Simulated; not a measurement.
The berkelium ion Bk3.5+, configuration [Xe] 4f14 5d10 5f(up 4.5, down 4.5) 6p6 6s(up 0.5, down 0) (fractional occupations, a model configuration).

Method: scalar-relativistic Kohn-Sham, PBE, spin-polarised, spherical densities, finite nucleus; Fermi nuclear charge, rms radius 5.82 fm (estimated from 0.836 A^(1/3) + 0.57 fm); computed with a radial shooting solver on a logarithmic mesh with Libxc functionals.

Energy parts (hartree):
total: -32043.1049
kinetic: 38534.0052
electron-nucleus: -81776.1567
Hartree: 11717.7236
exchange-correlation: -518.6770

Orbitals (lengths in bohr, moments of r in powers of bohr; <r^-3> diverges for s and p1/2; r(90%) holds 90 % of the orbital's charge):
| orbital | occ. | eigenvalue (hartree) | <r> | <r^-3> | <r^2> | r(90%) |
|---|---|---|---|---|---|---|
| 1s up | 1 | -4854.411 | 0.01260 | - | 0.0002247 | 0.0235 |
| 1s down | 1 | -4854.409 | 0.01260 | - | 0.0002247 | 0.0235 |
| 2s up | 1 | -927.6776 | 0.05284 | - | 0.003332 | 0.0828 |
| 2s down | 1 | -927.6767 | 0.05284 | - | 0.003332 | 0.0828 |
| 2p up | 3 | -756.1907 | 0.04999 | 59690 | 0.003069 | 0.0819 |
| 2p down | 3 | -756.1898 | 0.04999 | 59690 | 0.003069 | 0.0819 |
| 3s up | 1 | -239.1405 | 0.1365 | - | 0.02136 | 0.201 |
| 3s down | 1 | -239.1396 | 0.1365 | - | 0.02136 | 0.201 |
| 3p up | 3 | -192.1102 | 0.1419 | 14790 | 0.02340 | 0.212 |
| 3p down | 3 | -192.1093 | 0.1419 | 14790 | 0.02340 | 0.212 |
| 3d up | 5 | -154.4908 | 0.1295 | 1561 | 0.01958 | 0.200 |
| 3d down | 5 | -154.4899 | 0.1295 | 1561 | 0.01958 | 0.200 |
| 4s up | 1 | -63.73696 | 0.2939 | - | 0.09742 | 0.420 |
| 4s down | 1 | -63.73557 | 0.2939 | - | 0.09742 | 0.420 |
| 4p up | 3 | -48.40196 | 0.3188 | 3998 | 0.1153 | 0.460 |
| 4p down | 3 | -48.40041 | 0.3188 | 3998 | 0.1153 | 0.460 |
| 4d up | 5 | -34.08482 | 0.3298 | 389.0 | 0.1250 | 0.487 |
| 4d down | 5 | -34.08308 | 0.3298 | 389.0 | 0.1250 | 0.487 |
| 4f up | 7 | -19.33076 | 0.3214 | 88.88 | 0.1203 | 0.495 |
| 4f down | 7 | -19.32906 | 0.3214 | 88.88 | 0.1203 | 0.495 |
| 5s up | 1 | -15.45840 | 0.6014 | - | 0.4042 | 0.847 |
| 5s down | 1 | -15.45570 | 0.6014 | - | 0.4042 | 0.847 |
| 5p up | 3 | -10.59773 | 0.6798 | 1002 | 0.5185 | 0.965 |
| 5p down | 3 | -10.59465 | 0.6796 | 1002 | 0.5182 | 0.965 |
| 5d up | 5 | -5.78550 | 0.7888 | 81.11 | 0.7063 | 1.15 |
| 5d down | 5 | -5.78010 | 0.7883 | 81.22 | 0.7053 | 1.14 |
| 6s up | 0.5 | -3.28534 | 1.310 | - | 1.912 | 1.85 |
| 6s down | 0 | -3.27005 | 1.310 | - | 1.915 | 1.86 |
| 6p up | 3 | -2.10832 | 1.604 | 166.6 | 2.880 | 2.29 |
| 6p down | 3 | -2.09591 | 1.608 | 165.5 | 2.893 | 2.30 |
| 5f up | 4.5 | -1.42356 | 1.150 | 9.513 | 1.589 | 1.82 |
| 5f down | 4.5 | -1.41311 | 1.150 | 9.541 | 1.590 | 1.82 |

The highest occupied level is 5f down at -38.453 eV. The configuration is held as typed, so some empty levels lie below it. Spin moment in Bohr magnetons: 0.5.

The calculation behind this took 0.43 s of wall time on one thread (processor not recorded).
